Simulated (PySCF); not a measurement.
**Ionisation energy of Ds¹⁰⁸⁺ by level of theory**

Ds¹⁰⁸⁺ 1s2 → Ds¹⁰⁹⁺ 1s1 [1s1/2^1, M_J = 1/2], as a difference of total energies. All numbers are calculated (PySCF 2.14, the two-component X2C-1e Hamiltonian, in an uncontracted even-tempered set (14 s from 540 bohr⁻², ratio 2.4; 12 p from 700 bohr⁻², ratio 2.4; 3 d from 2200 bohr⁻², ratio 2.6; 3 f from 3200 bohr⁻², ratio 2.6)). Correlated levels: nothing frozen; the 18 highest virtual spinors dropped. "Screened" scales the spin-orbit matrix elements by Boettger's factors to mimic the two-electron term; Breit and QED terms are absent.

```tsv
method	ionisation energy (eV)
GHF (screened spin-orbit)	201864.8
GMP2 (screened spin-orbit)	201868.9
```

Task: How much does correlation contribute at GMP2 (screened spin-orbit)?

Result: 201868.9 − (201864.8) = 4.1 eV, measured against GHF (screened spin-orbit).

For this ion Breit and QED terms and the two-electron picture change, all absent here, outweigh the correlation shift from GHF to GMP2.

For comparison: 201112 ± 15 eV (theoretical estimate listed by NIST; NIST Atomic Spectra Database, ionization energies).
